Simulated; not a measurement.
`C[B](N)[GaH2]` + `CNC` → `C[N](C)[GaH2]` + `CBN` at 700 K and 1 bar (cleavage of the Ga–B bond).

Calculated with an electronic-structure code (gas phase, PBE0-D4/def2-TZVP geometries, no zero-point term in ΔE). CBS: MP2 limit from def2 TZ/QZ plus the TZ coupled-cluster correction, frozen cores. For Ga outer-core shells are correlated without core-valence functions, which leaves a few kJ/mol of doubt a bond. Scalar relativity is left out up to krypton. Each species was taken in one conformer, which may not be the lowest.

| species | CCSD(T)/CBS energy (Eh) | H − E (kJ/mol) | S (J/(mol·K)) |
| --- | --- | --- | --- |
| `C[B](N)[GaH2]` | -2045.72929 | 292.4 | 469.1 |
| `CNC` | -135.00321 | 296.9 | 352.4 |
| `C[N](C)[GaH2]` | -2059.55128 | 327.7 | 440.6 |
| `CBN` | -121.21267 | 256.5 | 356.6 |

H − E and S are ideal-gas, rigid-rotor, harmonic terms from PBE0-D4/def2-TZVP, for one conformer and one mirror image of each species. 1 Eh = 2625.50 kJ/mol, R = 8.31446 J/(mol·K).

Task: By hand: ΔE, ΔH, ΔS and ΔG.

Result: ΔE = (-2059.55128) + (-121.21267) − (-2045.72929) − (-135.00321) = -0.03145 Eh = -82.6 kJ/mol. Δ(H − E) = 327.7 + 256.5 − 292.4 − 296.9 = -5.1, so ΔH = -87.7 kJ/mol. ΔS = 440.6 + 356.6 − 469.1 − 352.4 = -24.3 J/(mol·K). ΔG = -87.7 − 700 × (-24.3)/1000 = -70.7 kJ/mol.

Task: By hand: the equilibrium constant, and the temperature at which ΔG would vanish if ΔH and ΔS stayed fixed.

Result: log₁₀ K = −ΔG/(RT ln 10) = 5.3. ΔG = 0 at ΔH/ΔS = 3609 K, far beyond where these terms or the molecules hold.

ΔH outweighs TΔS. A doubt of 5 kJ/mol in ΔE shifts log₁₀ K by 0.4 here. Other conformers and mirror images would add mixing entropy, several J/(mol·K) or more a flexible species. These are equilibria of isolated gas molecules and say nothing of rates. Largest T1 diagnostic: 0.015 (customary marks: 0.02 for closed shells, 0.045 for open ones).

Wall times of runs on species here (9 to 12 atoms): PBE0-D4/def2-TZVP relaxation (4 runs), 11 to 86 s each; PBE0-D4/def2-TZVP vibrational analysis (4 runs), 65 s to 5.3 min each. They ran on 2 to 4 threads of Arm Neoverse V1 or Intel Xeon Platinum 8259CL (where recorded). Some hosts were shared, and the program was a development build.
